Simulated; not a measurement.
Family: bare boron clusters. All species are isolated molecules in the gas phase. Each species was relaxed from one start; no search for lower structures was made at this level. Multiplicities of some members were assumed. Strings in code marks are SMILES.

B3LYP has the VWN-RPA correlation part, as in Gaussian. 

A: B20 double ring
B: B12 (quasi-planar)
C: B36 (hexagon with a central hole)
D: B7+ (capped hexagon)
E: B24 double ring

Q: Order them by vertical electron affinity (Delta-SCF) (lowest first) at the level B3LYP-D3(BJ)/def2-SVPD // PBE0-D3(BJ)/def2-SVP.

A: B (1.94 eV), A (2.12 eV), E (2.69 eV), C (2.84 eV), D (7.70 eV)
